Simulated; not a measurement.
PBE against CCSD(T) for AlHCl, multiplicity 2. Each level is taken at its own relaxed geometries (where no basis is named, def2-TZVP; correlated levels with the program's default frozen cores; DFT functionals carry a dispersion term only where D3 is named; B3LYP without a tag has the VWN-RPA local term).

The structure compared is the lowest at CCSD(T) among those that both levels reach and that pass the checks made (modes over 15 cm⁻¹, clear bonding, no singlet with degenerate open orbitals and, where defined, T1 under 0.022 for singlets or 0.03 for open shells and <S²> within 0.1 of the pure value). Its geometry at CCSD(T):

```xyz
3

Al    -0.6340     0.0000     0.2161
H      0.3466     0.0000     1.4755
Cl     0.2874     0.0000    -1.6917
```
Charge 0, spin multiplicity 2.

```json
[
 {"quantity": "mean Al–H bond (Å)", "B3LYP/6-31G*": "1.610", "HF": "1.584", "PBE": "1.617", "MP2": "1.588", "CCSD(T)": "1.596", "PBE − CCSD(T)": "+0.021"},
 {"quantity": "mean Cl–Al bond (Å)", "B3LYP/6-31G*": "2.137", "HF": "2.114", "PBE": "2.129", "MP2": "2.116", "CCSD(T)": "2.119", "PBE − CCSD(T)": "+0.011"},
 {"quantity": "highest mode (cm⁻¹)", "B3LYP/6-31G*": "1803", "HF": "1938", "PBE": "1745", "MP2": "1914", "CCSD(T)": "1850", "PBE − CCSD(T)": "-105"},
 {"quantity": "harmonic zero-point energy (kcal/mol)", "B3LYP/6-31G*": "4.08", "HF": "4.39", "PBE": "3.95", "MP2": "4.31", "CCSD(T)": "4.19", "PBE − CCSD(T)": "-0.24"}
]
```

The ab initio and DFT runs are unrestricted. Only some starts were tried; other isomers or loose complexes may lie lower. Modes are matched by rank, not by symmetry. 

CCSD(T) is a level with limits of its own, so these are differences from it and not errors. Differences are taken before rounding.
Like structures have the same bonds, angles within 12° and torsions within 30°; open shells and d-metal species must also agree within 0.045 Å and 12 % in the top mode, and such a diatomic may not be both longer by over 0.015 Å and stiffer by over 3 % at one level, to screen out the grossest mismatches of electronic state.
HF, MP2, CCSD(T): The run left the line of its start without a push: numerical noise or an electronic solution of lower symmetry bent it.
Bonds are judged by distance (1.2 times the sum of covalent radii, 1.32 for bridging hydrogen, 1.5 where pieces are held stiffly; atoms across a flat four-ring of two O, N, S or halogen bridges, and doubly bridged s-block atoms, are not joined).
